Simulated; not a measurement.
An input for singlet CH4F2NSi−

CH4F2NSi−: 9 atoms, total charge -1, spin state singlet. As SMILES of the parent species, `[CH2][Si](N)(F)F`. Geometry: optimised at B3LYP/def2-SVP. This is one conformer, not always the lowest.

```tsv
atom	x (Å)	y (Å)	z (Å)
C	-0.8808	1.1101	-0.6991
Si	0.4044	0.0383	-0.2296
N	0.0377	-0.9616	1.1731
F	0.8977	-0.9376	-1.4919
F	1.9487	0.4956	0.2547
H	-1.3738	1.7395	0.0553
H	-0.9258	1.5162	-1.7193
H	-0.8130	-1.5118	1.0977
H	0.7936	-1.5350	1.5420
```

Settings wanted:

| Setting | Value |
| --- | --- |
| basis set | def2-SVP |
| core potential | none |
| integral approximation | automatic |
| task | energy |
| method | DFT |
| functional | SVWN5 |
| dispersion | none |
| reference | RKS |
| relativity | none |
| accuracy | medium |
| start density | atoms |

Give a job that does this.

One that was run (others would do as well):

job.yaml:
```yaml
crystal:
  periodic: [false, false, false]
  atoms:
    - {symbol: C, position_ang: [-0.880758, 1.110126, -0.699101]}
    - {symbol: Si, position_ang: [0.404435, 0.038274, -0.229572]}
    - {symbol: N, position_ang: [0.037716, -0.961613, 1.173091]}
    - {symbol: F, position_ang: [0.897675, -0.937641, -1.491883]}
    - {symbol: F, position_ang: [1.948712, 0.495574, 0.254702]}
    - {symbol: H, position_ang: [-1.373763, 1.739516, 0.055303]}
    - {symbol: H, position_ang: [-0.925847, 1.516230, -1.719304]}
    - {symbol: H, position_ang: [-0.813007, -1.511789, 1.097663]}
    - {symbol: H, position_ang: [0.793635, -1.534978, 1.542001]}
basis:
  gaussian:
    orbitals: def2-SVP
total_charge: -1
hamiltonian:
  xc: {name: SVWN5}
```

```bash
$ dft run job.yaml --threads 1 --pin off --max-ram 3480MiB --events-out events.jsonl --progress --plain --runs-dir runs
```

Calculated total energy: -581.02772 Eh. Without diffuse functions the anion is poorly described.

Cost: the run behind this (9 atoms in its input) took 1.4 s (wall time) on one thread of Arm Neoverse V1. The host was shared, and the program was a development build.
